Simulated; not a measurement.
Values are calculated unless marked as measured or tabulated.
Ac75+, configuration [Ne] 3s2 3p2.

Level of theory: scalar-relativistic Kohn-Sham, r2SCAN, spin-polarised, spherical densities, finite nucleus; open shells are filled with parallel spins first (spin-orbit coupling, left out, can overturn this in heavy ions); meta-GGA in the generalised Kohn-Sham scheme; Fermi nuclear charge, rms radius 5.6697 fm (a radial shooting solver on a logarithmic mesh with Libxc functionals).

Energy parts (eV):
part                       energy
total                  -498234.17
kinetic                 604060.22
electron-nucleus      -1134953.47
Hartree                  38053.08
exchange-correlation     -5394.01

Orbitals (lengths in bohr, moments of r in powers of bohr; <r^-3> diverges for s and p1/2; r(90%) holds 90 % of the orbital's charge):
| orbital | occ. | eigenvalue (eV) | <r^-3> | <r^4> | <1/r> | r(90%) |
|---|---|---|---|---|---|---|
| 1s up | 1 | -114104.0 | - | 2.329e-07 | 115.7 | 0.0264 |
| 1s down | 1 | -114088.5 | - | 2.328e-07 | 115.7 | 0.0264 |
| 2s up | 1 | -26488.70 | - | 0.00003072 | 27.59 | 0.0927 |
| 2s down | 1 | -26481.78 | - | 0.00003065 | 27.58 | 0.0927 |
| 2p up | 3 | -23355.83 | 42420 | 0.00002655 | 23.42 | 0.0894 |
| 2p down | 3 | -23342.91 | 42390 | 0.00002650 | 23.42 | 0.0893 |
| 3s up | 1 | -10710.94 | - | 0.0008379 | 10.99 | 0.211 |
| 3s down | 1 | -10664.72 | - | 0.0008414 | 10.98 | 0.211 |
| 3p up | 2 | -9798.988 | 12160 | 0.0008952 | 9.814 | 0.215 |
| 3p down | 0 | -9753.741 | 12150 | 0.0008990 | 9.807 | 0.215 |

The highest occupied level is 3p up at -9799.0 eV. The spin density at the nucleus is -59.8 e/bohr^3 (1s -429.4, 2s 165.8, 3s 203.8). The density falls to 0.001 e/bohr^3 at r = 0.45 bohr. For comparison, the ionisation energy in NIST's Atomic Spectra Database is 10480 eV (theoretical). In exact Kohn-Sham theory the highest level is minus the ionisation energy, but local and semilocal functionals leave it too shallow, through self-interaction and a potential that decays too fast; potentials with the right tail come closer. The electron density at the nucleus is 5.3e+06 e/bohr^3 (large components only).

The calculation behind this needed 0.08 s of wall time on one thread (processor not recorded).
